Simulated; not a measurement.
`[BH2][AlH][O][SiH3]` + `NN` → `NN[SiH3]` + `[BH2][AlH][OH]` at 400 K and 1 bar (ligand exchange at the Si–O bond).

Gas-phase electronic energies from the program, PBE0-D4/def2-TZVP geometries. CBS: MP2 limit from def2 TZ/QZ plus the TZ coupled-cluster correction, frozen cores. This one scheme is used for every species. One conformer a species, not always the lowest.

```json
{"species": "`[BH2][AlH][O][SiH3]`", "CCSD(T)/CBS energy (Eh)": "-634.71196", "H − E (kJ/mol)": "182.5", "S (J/(mol·K))": "422.6"}
{"species": "`NN`", "CCSD(T)/CBS energy (Eh)": "-111.76471", "H − E (kJ/mol)": "157.2", "S (J/(mol·K))": "244.6"}
{"species": "`NN[SiH3]`", "CCSD(T)/CBS energy (Eh)": "-402.05945", "H − E (kJ/mol)": "204.8", "S (J/(mol·K))": "328.7"}
{"species": "`[BH2][AlH][OH]`", "CCSD(T)/CBS energy (Eh)": "-344.39123", "H − E (kJ/mol)": "130.3", "S (J/(mol·K))": "325.1"}
```

H − E and S are ideal-gas, rigid-rotor, harmonic terms from PBE0-D4/def2-TZVP, for one conformer and one mirror image of each species. 1 Eh = 2625.50 kJ/mol, R = 8.31446 J/(mol·K).

Task: By hand: ΔE, ΔH, ΔS and ΔG.

Result: ΔE = (-402.05945) + (-344.39123) − (-634.71196) − (-111.76471) = 0.02599 Eh = 68.2 kJ/mol. Δ(H − E) = 204.8 + 130.3 − 182.5 − 157.2 = -4.6, so ΔH = 63.6 kJ/mol. ΔS = 328.7 + 325.1 − 422.6 − 244.6 = -13.4 J/(mol·K). ΔG = 63.6 − 400 × (-13.4)/1000 = 69.0 kJ/mol.

Task: By hand: the equilibrium constant, and the temperature at which ΔG would vanish if ΔH and ΔS stayed fixed.

Result: log₁₀ K = −ΔG/(RT ln 10) = -9.0. ΔH and −TΔS have one sign here, so there is no such temperature.

The number of gas molecules stays the same, so ΔS is small and ΔH decides. A doubt of 5 kJ/mol in ΔE shifts log₁₀ K by 0.7 here. Other conformers and mirror images would add mixing entropy, several J/(mol·K) or more a flexible species. Modes under 60 cm⁻¹, often nearly free rotors, make the harmonic entropy too high. These are equilibria of isolated gas molecules and say nothing of rates. Largest T1 diagnostic: 0.012 (customary marks: 0.02 for closed shells, 0.045 for open ones).

Wall-clock times of runs on species here (6 to 10 atoms): PBE0-D4/def2-TZVP relaxation (4 runs), 4.5 to 21 s each; PBE0-D4/def2-TZVP vibrational analysis (4 runs), 9 s to 2.2 min each. They ran on 2 threads of Arm Neoverse V1 or Arm Neoverse V2 (where recorded). Some hosts were shared with other jobs. The program was a development build.
